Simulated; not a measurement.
Neutral tungsten, configuration [Xe] 4f14 5d4 6s1 6p1 (not the ground configuration).

Calculated with a radial shooting solver on a logarithmic mesh with Libxc functionals: Dirac Kohn-Sham, OLYP, spin-unpolarised, spherical densities, finite nucleus; open shells fill j = l - 1/2 first; Fermi nuclear charge, rms radius 5.3658 fm.

Energy parts (eV):
| part | energy |
|---|---|
| total | -439981.84 |
| kinetic | 495453.95 |
| electron-nucleus | -1098718.98 |
| Hartree | 172290.87 |
| exchange-correlation | -9007.69 |

Orbitals (lengths in bohr, moments of r in powers of bohr):
orbital  occ.  eigenvalue (eV)       <r^4>
1s1/2       2        -69366.59   5.825e-07
2s1/2       2        -11972.16  0.00008709
2p1/2       2        -11452.00  0.00005244
2p3/2       4        -10099.64  0.00007638
3s1/2       2        -2758.657    0.003218
3p1/2       2        -2526.436    0.002838
3p3/2       4        -2233.868    0.003750
3d3/2       4        -1842.331    0.002543
3d5/2       6        -1778.610    0.002769
4s1/2       2        -569.7675     0.07566
4p1/2       2        -473.3451     0.08264
4p3/2       4        -405.4432      0.1094
4d3/2       4        -246.9026      0.1406
4d5/2       6        -234.3697      0.1536
4f5/2       6         -35.7173      0.4900
4f7/2       8         -33.4641      0.5287
5s1/2       2         -79.8815       2.422
5p1/2       2         -51.3100       3.783
5p3/2       4         -41.4601       5.367
5d3/2       4          -5.7179       47.07
5d5/2       0          -4.9590       58.28
6s1/2       1          -6.1335       206.6
6p1/2       1          -2.0355        1089
6p3/2       0          -1.5493        1948

The highest occupied level is 6p1/2 at -2.035 eV. The configuration is held as typed, so some empty levels lie below it. Summed over all electrons, <r^2> = 79.50 bohr^2, which gives a Langevin (diamagnetic) susceptibility term of -63 x 10^-6 cm^3/mol. The electron density at the nucleus is 1.425e+06 e/bohr^3. The density falls to 0.001 e/bohr^3 at r = 4.94 bohr.

Timing: the calculation behind this took 0.26 s on one thread (processor not recorded).
